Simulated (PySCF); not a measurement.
C3H7BN2, SMILES C=C1CNB1N. Heavy atoms are numbered as in [CH2:1]=[C:2]1[CH2:3][NH:4][B:5]1[NH2:6]. Hydrogens are named by the atom that carries them.

Geometry: PBE-D3(BJ)/def2-SVP. The structure was generated by enumeration, and PubChem lists no compound with its InChIKey, so it may never have been made. One conformer was computed; it need not be the lowest.

These are PBE/def2-TZVP run with PySCF values and carry that method's errors.

ESP charges are fitted to the potential on shells at 1.4 to 2.0 van der Waals radii. Atomic charges (e), one atom of each kind:

```json
[
 {"atom": "C1 (CH2)", "Löwdin": "-0.19", "meta-Löwdin": "(withheld)", "Mulliken": "-0.30", "IAO": "-0.32", "ESP fit": "-0.64"},
 {"atom": "C2", "Löwdin": "-0.10", "meta-Löwdin": "(withheld)", "Mulliken": "-0.11", "IAO": "-0.10", "ESP fit": "0.15"},
 {"atom": "C3 (CH2)", "Löwdin": "-0.20", "meta-Löwdin": "-0.10", "Mulliken": "0.01", "IAO": "-0.14", "ESP fit": "-0.10"},
 {"atom": "N4 (NH)", "Löwdin": "0.18", "meta-Löwdin": "(withheld)", "Mulliken": "-0.39", "IAO": "-0.42", "ESP fit": "-0.56"},
 {"atom": "B5", "Löwdin": "-0.76", "meta-Löwdin": "0.12", "Mulliken": "0.24", "IAO": "0.22", "ESP fit": "0.47"},
 {"atom": "N6 (NH2)", "Löwdin": "0.03", "meta-Löwdin": "-0.47", "Mulliken": "-0.48", "IAO": "-0.58", "ESP fit": "-1.12"},
 {"atom": "H on C1", "Löwdin": "0.13", "meta-Löwdin": "(withheld)", "Mulliken": "0.11", "IAO": "0.14", "ESP fit": "0.21"},
 {"atom": "H on C3", "Löwdin": "0.12", "meta-Löwdin": "0.10", "Mulliken": "0.09", "IAO": "0.13", "ESP fit": "0.08"},
 {"atom": "H on N4", "Löwdin": "0.17", "meta-Löwdin": "(withheld)", "Mulliken": "0.19", "IAO": "0.25", "ESP fit": "0.33"},
 {"atom": "H on N6", "Löwdin": "0.18", "meta-Löwdin": "0.24", "Mulliken": "0.23", "IAO": "0.28", "ESP fit": "0.43"}
]
```

Question: Fill in the missing entries. (The exact figures need the calculation; the answer reports its results.)

Answer: 
- C1 (CH2), meta-Löwdin: -0.27
- C2, meta-Löwdin: -0.07
- N4 (NH), meta-Löwdin: -0.34
- H on C1, meta-Löwdin: 0.12
- H on N4, meta-Löwdin: 0.22

Question: Give the Mayer and Wiberg (Löwdin basis) orders of the bonds. (The exact figures need the calculation; the answer reports its results.)

Answer: 
```tsv
bond	Mayer	Wiberg
C1–C2	1.89	2.07
C2–C3	0.97	1.08
C3–N4	1.01	1.22
C2–B5	1.00	1.05
N4–B5	1.21	1.57
B5–N6	1.29	1.80
```
